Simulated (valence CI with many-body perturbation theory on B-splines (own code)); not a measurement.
# Ladder of approximations for Db LXXIV

Computed by relativistic CI+MBPT: four valence electrons over a frozen Dirac-Fock core [Ar] 3d10, a basis of 11 s, 11 p, 9 d, 7 f, 5 g, 2 h, 1 i functions for each j, with the one-electron correlation potential Σ1, the two-electron term Σ2, the three-electron term Σ3, Breit, model QED; selected CI, second order for the rest (own B-spline code, finite nucleus).

The last digits are not significant, and no measured levels were compared; by estimate large intervals hold to a few tenths of a per cent, small ones and those within an open d or f shell to about a per cent.

Each rung adds one term. CI alone is the Dirac-Coulomb CI over the frozen core; QED comes last and gives the full result, which names the levels. Energies are above (4s^2 4p1/2^2) J=0 on the same rung, in eV.

Levels are named by their leading jj configuration (3d3/2^4 stands for four electrons in 3d with j = 3/2), which in mixed levels can hold well under half, so a name can repeat and another be missing.

| Level | CI alone |
| --- | --- |
| (4s^2 4p1/2 4p3/2) J=1 | 651.7 |
| (4s^2 4p1/2 4p3/2) J=2 | 658.6 |
| (4s 4p1/2^2 4p3/2) J=2 | 841.3 |
| (4s 4p1/2^2 4p3/2) J=1 | 864.8 |
| (4s^2 4p1/2 4d3/2) J=2 | 921.7 |
| (4s^2 4p1/2 4d3/2) J=1 | 955.2 |
| (4s^2 4p1/2 4d5/2) J=2 | 1064.1 |
| (4s^2 4p1/2 4d5/2) J=3 | 1066.4 |
| (4s 4p1/2^2 4d3/2) J=1 | 1113.0 |
| (4s 4p1/2^2 4d3/2) J=2 | 1120.2 |
| (4s 4p1/2^2 4d5/2) J=3 | 1251.4 |
| (4s 4p1/2^2 4d5/2) J=2 | 1264.7 |
| (4s^2 4p3/2^2) J=2 | 1315.2 |
| (4s^2 4p3/2^2) J=0 | 1330.6 |
| (4s^2 4p1/2 4f5/2) J=3 | 1348.5 |
| (4s^2 4p1/2 4f5/2) J=2 | 1360.0 |

Question: What do these energies become with core correlation, Breit and QED?

Answer: (4s^2 4p1/2 4p3/2) J=1 646.0 (-5.70); (4s^2 4p1/2 4p3/2) J=2 652.6 (-5.97); (4s 4p1/2^2 4p3/2) J=2 835.0 (-6.32); (4s 4p1/2^2 4p3/2) J=1 857.8 (-6.99); (4s^2 4p1/2 4d3/2) J=2 913.2 (-8.43); (4s^2 4p1/2 4d3/2) J=1 945.6 (-9.65); (4s^2 4p1/2 4d5/2) J=2 1053.7 (-10.45); (4s^2 4p1/2 4d5/2) J=3 1055.8 (-10.59); (4s 4p1/2^2 4d3/2) J=1 1104.3 (-8.70); (4s 4p1/2^2 4d3/2) J=2 1111.2 (-8.95); (4s 4p1/2^2 4d5/2) J=3 1240.4 (-10.97); (4s 4p1/2^2 4d5/2) J=2 1253.7 (-11.02); (4s^2 4p3/2^2) J=2 1303.7 (-11.53); (4s^2 4p3/2^2) J=0 1319.1 (-11.50); (4s^2 4p1/2 4f5/2) J=3 1336.4 (-12.10); (4s^2 4p1/2 4f5/2) J=2 1348.0 (-11.94).

Question: How does the ionisation energy move along the ladder, and which term matters most?

Answer: CI alone 6291.6, + Σ1 6294.2, + Σ2 6295.0, + Σ3 6294.8, + Breit 6281.9, + QED 6280.8 eV. The largest step is Breit, -13.0 eV. NIST lists 6280 ± 90 eV (theoretical).

Run time: the run behind this took 3.6 min on one thread of Arm Neoverse V1. The host was shared with other jobs.
